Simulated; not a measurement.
C2H10BN (`C[BH-](C)[NH3+]`). Total charge 0; spin multiplicity 1.

Cartesian coordinates in Å:
```
C 0.667 1.350 -0.345
B -0.395 0.145 -0.232
C 0.061 -1.233 -0.929
N -0.525 -0.191 1.388
H 0.374 2.256 0.202
H 1.672 1.071 0.002
H 0.781 1.653 -1.390
H -1.534 0.479 -0.527
H 1.052 -1.576 -0.596
H -0.639 -2.064 -0.774
H 0.136 -1.099 -2.012
H 0.373 -0.486 1.763
H -1.195 -0.935 1.548
H -0.828 0.630 1.902
```

Task: What are the harmonic wavenumbers in cm⁻¹ at PBE0-D4/def2-TZVP (finite differences of forces, unscaled)? (An estimate is asked.)

Result: The calculation gave: 187, 203, 218, 277, 278, 342, 591, 700, 715, 760, 768, 825, 961, 995, 1050, 1142, 1185, 1305, 1321, 1330, 1456, 1466, 1472, 1477, 1655, 1655, 2401, 2994, 2998, 3051, 3054, 3094, 3097, 3469, 3578, 3595.

Task: Is this a minimum?

Result: Yes, all 36 modes are real.

Task: Give the ideal-gas thermochemistry at 298.15 K and 1 bar (rigid rotor, harmonic oscillator; point group Cs, symmetry number 1).

Result: Zero-point energy 333.0 kJ/mol; H(298) − E = 352.8 kJ/mol; entropy 317.9 J/(mol·K), of which translation 159.7, rotation 104.3, vibration 53.9; G(298) − E = 258.0 kJ/mol.

Wall-clock times of runs on this molecule (14 atoms): PBE0-D4/def2-TZVP relaxation, 17 s; PBE0-D4/def2-TZVP vibrational analysis, 2.4 min. They ran on 4 threads of Arm Neoverse V1. The hosts were shared, so the times are rough. The program was a development build.
